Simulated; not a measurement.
Calculated with an electronic-structure code (gas phase, PBE0-D4/def2-TZVP geometries, no zero-point term in ΔE). CCSD(T)/CBS is the MP2 limit (def2-TZVPP, def2-QZVPP) plus CCSD(T) − MP2 in def2-TZVPP, frozen cores. For Ge outer-core shells are correlated without core-valence functions, which leaves a few kJ/mol of doubt a bond. Scalar relativity is left out up to krypton. Each species was taken in one conformer, which may not be the lowest.

Consider the formal exchange of groups at a Ge–B bond: `OC[B](Cl)[GeH3]` + `C=CN1C=C1` → `[GeH3][N]1C=C1` + `C=CB(Cl)CO`.

| species | CCSD(T)/CBS(def2) energy (Eh) |
| --- | --- |
| `OC[B](Cl)[GeH3]` | -2677.53533 |
| `C=CN1C=C1` | -209.75029 |
| `[GeH3][N]1C=C1` | -2209.77329 |
| `C=CB(Cl)CO` | -677.53295 |

**Question.** Work out ΔE.

**Answer.** ΔE = (-2209.77329) + (-677.53295) − (-2677.53533) − (-209.75029) = -0.02062 Eh = -54.1 kJ/mol.

Largest T1 diagnostic among the species: 0.013.

In def2-TZVPP, CCSD(T) changes the Hartree–Fock value by +10.2 kJ/mol (the triples alone add +0.2 kJ/mol) and MP2 changes it by +5.6 kJ/mol.

Wall-clock times of runs on species here (9 to 12 atoms): PBE0-D4/def2-TZVPP single point (4 runs), 3.1 to 4.7 s each; CCSD(T)/def2-TZVPP single point (4 runs), 1.9 to 6.3 min each. They ran on 2 to 4 threads of Arm Neoverse V1 or Arm Neoverse V2. The hosts were shared with other jobs. The program was a development build.
